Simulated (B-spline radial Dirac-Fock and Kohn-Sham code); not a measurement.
Auger parameter of darmstadtium: the M5 level and its strongest M5-NN line

These are calculated numbers from a radial atomic solver; the model is Dirac-Fock energy differences between relaxed states, corrected for Breit and QED terms. The modified Auger parameter α′ is the binding energy plus the kinetic energy of the Auger electron; it does not depend on the energy zero. For free ions it tends to fall with charge, since less charge screens the final holes.

```csv
species,configuration,binding 3d5/2 (eV),Auger line,kinetic (eV),α′ (eV)
Ds,[Rn] 5f14 6d9 7s1,5879.5,N6N7 J=6,3961.3,9840.8
Ds,[Rn] 5f14 6d8 7s2,5881.7,N6N7 J=6,3958.8,9840.4
Ds⁵⁺,[Rn] 5f14 6d5,5945.6,N6N7 J=6,3889.5,9835.1
Ds⁸⁺,[Rn] 5f14 6d2,5997.7,N6N7 J=6,3835.5,9833.1
```

One of the runs behind this took 74 s of wall time on one thread of Intel Xeon Platinum 8375C (Ice Lake). The host was shared with other jobs.
